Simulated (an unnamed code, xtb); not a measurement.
One start relaxed at several levels (xtb for GFN2-xTB, else the unnamed code in def2-TZVP; the unnamed code runs unrestricted): H3O4Si (intended: SMILES [O][Si](O)(O)O), positions of O1 and Si2 exchanged.

```xyz
8

O     -0.1004    -0.1044     0.1620
Si    -0.4619    -0.0765     1.7077
O      0.8575    -1.2864    -0.3781
O     -1.2674     0.1190    -0.9330
O      0.8056     1.2851     0.3188
H      0.5041    -1.9495    -0.9632
H     -1.9299     0.7853    -0.7729
H      1.5924     1.2276     0.8587
```
Charge 0, spin multiplicity 2.

Bonds are judged by distance (1.2 times the sum of covalent radii, 1.32 for bridging hydrogen, 1.5 where pieces are held stiffly; atoms across a flat four-ring of two O, N, S or halogen bridges, and doubly bridged s-block atoms, are not joined).

The multiplicity alone is fixed; the levels may sit in different spatial states.

| level | first stationary point | lowering from it (kcal/mol) | final structure | point group | O–Si bonds (Å) | O–H bonds (Å) | lowest mode (cm⁻¹) | rough cost (core-s, shared machine) |
|---|---|---|---|---|---|---|---|---|
| GFN2-xTB | minimum | 0.0 | the intended structure, [O][Si](O)(O)O | C1 | 1.583 to 1.676 | 0.953 to 0.956 | 156 | - |
| PBE | minimum | 0.0 | OO[Si](O)O | C1 | 1.650 to 1.714 | 0.973 to 0.978 | 73 | 500 |
| PBE0 | minimum of the loosely bound pieces | 0.0 | ? | ? | ? | ? | 78 | 2000 |

Problem. Estimate the withheld PBE0 entries.

Solution. 
- PBE0, final structure: complex of H2O3Si + HO (closest contact O···H 1.8 Å)
- PBE0, point group: Cs
- PBE0, O–Si bonds (Å): 1.520 to 1.608
- PBE0, O–H bonds (Å): 0.961 to 0.998

GFN2-xTB: This xTB method has no spin polarisation; the multiplicity only sets the occupations.
PBE: Another start of this set ends 77.2 kcal/mol lower at this level (the intended structure, SMILES [O][Si](O)(O)O; C1).
PBE, PBE0: At the end point <S²> = 0.75.
PBE0: Another start of this set ends 55.0 kcal/mol lower at this level (the intended structure, SMILES [O][Si](O)(O)O; C1).
PBE0: Which piece holds the spin is not read from the run.
PBE0: Distances between the pieces and their soft modes are only loosely converged.
